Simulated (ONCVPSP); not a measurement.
**Pseudopotentials across the periodic table**

Generated with ld1.x 7.5 (TM, RRKJ, ultrasoft, PAW), atompaw 4.2 or ONCVPSP 4.0.1. The cutoff is in Ry: for ld1.x and atompaw files where the sum of valence levels is converged to 10 mRy in a Bessel basis, for ONCV files where the hardest occupied wave has 1 mHa per electron of residual kinetic energy. The error is the largest all-electron minus pseudo excitation energy over each file’s own four to seven test configurations (ionisations up to +4, promotions, holes and added fractions of an electron), all of which were solved. The labels leave out finer settings (local radius, basis sizes, second energies), which also bear on the numbers. Spin-polarised tests are not counted. The rows are a selection from randomly drawn settings: files with unsolved tests, undetermined cutoffs or missed reference levels are left out.

A true bound ghost makes a file unfit for plane-wave use even where its test errors are small: the radial tests pick states by their node count and pass the ghost by.

```tsv
element	potential	cutoff (Ry)	largest error (meV)	bound ghosts
B	ONCV, PBE, scalar-relativistic, rc 1.35/1.40 (sp), local smoothed, core correction yes, reference 2s1.5, qcut 3.9/6, projectors 2/2	62	+91	none
B	ONCV, PBE, scalar-relativistic, rc 1.40/2.00 (sp), local smoothed, core correction yes, reference 2s1.75 2p1.25, qcut 3.7/3.4, projectors 2/1	56	+201	none
Si	ONCV, PBEsol, scalar-relativistic, rc 0.80/1.10 (sp), local smoothed, core correction yes, reference 2s2 2p6 3s1.5 3p2.5, qcut 11.7/13.9, projectors 2/2	146	+3.5	none
Rh	ONCV, PBE, scalar-relativistic, rc 1.50/1.75/1.40 (spd), local smoothed, core correction yes, reference 4s2 4p6 4d8 5s1, qcut 7/9.6/7.6, projectors 2/2/2	53	-2.7	none
Hg	ONCV, PBEsol, scalar-relativistic, rc 1.45/1.20/2.10 (spd), local smoothed, core correction yes, reference 5s2 5p6 5d10 6s2, qcut 7/8.1/6.9, projectors 2/2/1	95	-34	none
Tl	ONCV, PBEsol, scalar-relativistic, rc 1.85/2.95 (sp), local s, core correction yes, reference 6s1 6p2, qcut 2.9/3.1, projectors 0/1	22	-707	none
Lr	ONCV, PBE, scalar-relativistic, rc 2.00/2.90/3.05/1.30 (spdf), local smoothed, core correction no, reference 5f14 6s2 6p6 7s1 7p2, qcut 6.1/5.7/2.9/12.8, projectors 2/2/1/2	136	-8.9	s, p
```

Question: Fill in the row for Br: ONCV, PBE, scalar-relativistic, rc 1.25/1.30/1.15 (spd), local smoothed, core correction no, reference 4s2 4p5, qcut 6.1/6/7.7, projectors 2/2/2.

Answer: cutoff 202 Ry, largest error -107 meV, bound ghosts: s, p, d.

Run times: 8 timed runs behind this needed 2 to 8.9 s of wall time each (median 3.9 s), on one thread (processor not recorded).
